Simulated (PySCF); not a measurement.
B(H)(Me)2(PH3) (C₂H₁₀BP), SMILES CBC.P (of its parts, which are bonded in the computed structure), neutral, multiplicity 1.

Geometry optimised at B3LYP-D3(BJ)/def2-SVP. The structure was generated by enumeration; whether it is a known compound was not checked.

These are TDDFT-PBE0/def2-SVPD (PySCF) values and carry that method's errors.

Vertical excitations.  State labels are in the subgroup Cs.

Task: List the lowest excited states. (The exact figures need the calculation; the answer reports its results.)

Result: 
```tsv
state	symmetry	energy (eV)	λ (nm)	f	main pairs
S1	A'	6.78	183	0.002	HOMO→LUMO 94 %
S2	A"	6.89	180	0.000	HOMO→LUMO+1 99 %
S3	A"	7.10	175	0.024	HOMO−1→LUMO 83 %, HOMO−1→LUMO+2 15 %
S4	A'	7.11	174	0.032	HOMO→LUMO+2 80 %
S5	A'	7.16	173	0.052	HOMO−2→LUMO 90 %
S6	A"	7.29	170	0.009	HOMO−1→LUMO+2 67 %, HOMO−2→LUMO+1 17 %, HOMO−1→LUMO 15 %
S7	A'	7.30	170	0.072	HOMO−1→LUMO+1 76 %
S8	A'	7.34	169	0.012	HOMO−2→LUMO+2 80 %
S9	A"	7.37	168	0.052	HOMO−2→LUMO+1 80 %, HOMO−1→LUMO+2 17 %
S10	A'	7.47	166	0.012	HOMO→LUMO+3 85 %
T1	A'	6.35	195	0	HOMO→LUMO+2 65 %, HOMO−2→LUMO+2 20 %
T2	A"	6.44	192	0	HOMO−2→LUMO+1 48 %, HOMO→LUMO+1 47 %
T3	A'	6.67	186	0	HOMO→LUMO 81 %
T4	A'	6.78	183	0	HOMO−2→LUMO 36 %, HOMO−2→LUMO+2 32 %, HOMO→LUMO+2 15 %, HOMO−1→LUMO+1 6 %
```
Triplets are in the Tamm–Dancoff approximation, which puts them higher than full response would, so one can lie above its singlet here.
